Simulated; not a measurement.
Lu19+, 52 electrons, occupied as [Kr] 4d9 4f6 5p1 (not the ground configuration).

All-electron calculation, scalar-relativistic Kohn-Sham, LDA (Slater exchange, Perdew-Zunger correlation), spin-unpolarised, spherical densities, point nucleus. Program: a radial shooting solver on a logarithmic mesh with Libxc functionals.

Energy parts (eV):
part                      energy
total                 -392072.53
kinetic                428743.97
electron-nucleus      -939134.97
Hartree                125683.86
exchange-correlation    -7365.40

Orbitals (lengths in bohr, moments of r in powers of bohr; <r^-3> diverges for s and p1/2):
orbital  occ.  eigenvalue (eV)       <r^4>  <r^-3>
1s          2        -63713.46   7.082e-07       -
2s          2        -11280.79   0.0001083       -
2p          6        -9990.263  0.00008356   16840
3s          2        -2960.213    0.004012       -
3p          6        -2572.906    0.004259    3704
3d         10        -2107.838    0.003298   484.3
4s          2        -979.0133     0.08444       -
4p          6        -847.2372      0.1055   928.1
4d          9        -675.9695      0.1334   109.0
4f          6        -485.0571      0.1672   22.15
5s          0        -450.0237       1.153       -
5p          1        -401.9388       1.500   279.8
5d          0        -337.3153       2.155   32.66

The highest occupied level is 5p at -401.94 eV. The configuration is held as typed, so some empty levels lie below it. The density falls to 0.001 e/bohr^3 at r = 1.82 bohr.

Time and hardware: the calculation behind this needed 0.17 s of wall time on one thread (processor not recorded).
